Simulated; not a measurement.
PBE against PBE0 for W(O)2(OH), multiplicity 2. Each level is taken at its own relaxed geometries (where no basis is named, def2-TZVP with def2 ECPs; DFT functionals carry a dispersion term only where D3 is named).

The structure compared is the lowest at PBE0 among those that both levels reach and that pass the checks made (modes over 15 cm⁻¹, clear bonding, no singlet with degenerate open orbitals and, where defined, T1 under 0.022 for singlets or 0.03 for open shells and <S²> within 0.1 of the pure value). Its geometry at PBE0:

```xyz
5

W      0.1434    -0.2891    -0.5232
O      1.7665     0.1937    -0.7222
O     -0.7936     0.0587    -1.9056
O     -0.7037    -0.1485     1.1503
H     -0.4126     0.1852     2.0008
```
Charge 0, spin multiplicity 2.

```tsv
quantity	PBE	PBE0	PBE − PBE0
Cs saddle (pyramidal, angles summing to 348°; mode on H atoms) above the C1 minimum (kcal/mol)	0.8	0.7	+0.1
mean O–H bond (Å)	0.971	0.959	+0.012
shortest O–W bond (Å)	1.724	1.705	+0.019
longest O–W bond (Å)	1.899	1.881	+0.018
highest mode (cm⁻¹)	3749	3918	-169
harmonic zero-point energy (kcal/mol)	11.41	11.83	-0.42
```

Energy differences are electronic, without zero-point terms. The ab initio and DFT runs are unrestricted. Only some starts were tried; other isomers or loose complexes may lie lower. Modes are matched by rank, not by symmetry. 

PBE0 is itself an approximate functional, so these are differences between two approximations. Differences are taken before rounding.
Like structures have the same bonds, angles within 12° and torsions within 30°; open shells and d-metal species must also agree within 0.045 Å and 12 % in the top mode, and such a diatomic may not be both longer by over 0.015 Å and stiffer by over 3 % at one level, to screen out the grossest mismatches of electronic state.
Spin–orbit coupling is left out, which matters for heavy atoms. The multiplicity was held at 2; other spin states were not compared, and one may lie lower.
Bonds are judged by distance (1.2 times the sum of covalent radii, 1.32 for bridging hydrogen, 1.5 where pieces are held stiffly; atoms across a flat four-ring of two O, N, S or halogen bridges, and doubly bridged s-block atoms, are not joined).
